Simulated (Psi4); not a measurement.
The aim was a calculation of C$_{2}$H$_{3}$O$_{2}$ (SMILES [CH2]C(=O)O), doublet, at a GFN2-xTB geometry with R2SCAN/6-311G** (Psi4).

Input for Psi4:
```
memory 2 GB

molecule {
0 2
C     0.04765939    0.08243276   -0.05118241
O     0.27214038    1.15850639   -0.57845970
O    -1.15674511   -0.20174152    0.49367599
H    -1.74941322    0.55735887    0.38773571
C     0.98018779   -0.98897084    0.06432854
H     0.69019151   -1.90286014    0.54732555
H     1.96897649   -0.86938916   -0.33566831
}

set {
  basis 6-311g**
  reference uks
  frozen_core df
}

energy('r2scan')
print_variables()
```

It wrote (shortened):

```
Error: option FROZEN_CORE is not contained in the list of available options.

Error: option FROZEN_CORE is not contained in the list of available options.

Did you mean?

Did you mean?

Traceback (most recent call last):
  File "psi4", line 375, in <module>
  File "<string>", line 28, in <module>

RuntimeError:
Fatal Error: FROZEN_CORE is not a valid option.
The most recent 5 function calls were:

psi::PsiException::PsiException(std::__cxx11::basic_string<char, std::char_traits<char>, std::allocator<char> >, char const*, int)

Printing out the relevant lines from the Psithon --> Python processed input file:
    H     1.96897649   -0.86938916   -0.33566831
    """)
    core.IO.set_default_namespace("")
    core.set_global_option("BASIS", "6-311g**")
    core.set_global_option("REFERENCE", "uks")
--> core.set_global_option("FROZEN_CORE", "df")
    energy('r2scan')
    print_variables()

!----------------------------------------------------------------------------------!
!                                                                                  !
! Fatal Error: FROZEN_CORE is not a valid option.                                  !
! The most recent 5 function calls were:                                           !
! psi::PsiException::PsiException(std::__cxx11::basic_string<char,                 !
!     std::char_traits<char>, std::allocator<char> >, char const*, int)            !
!                                                                                  !
!----------------------------------------------------------------------------------!
```

**Question.** Why isn't this the intended calculation, and what should change?

**Answer.** An option was typed that Psi4 doesn't have. The program stops before any SCF cycle: `Fatal Error: FROZEN_CORE is not a valid option.`. Mend: drop it, or use the name from the manual with a value that fits.
```diff
   reference uks
-  frozen_core df
 }
```
The mended run converges to -228.37336 Eh.
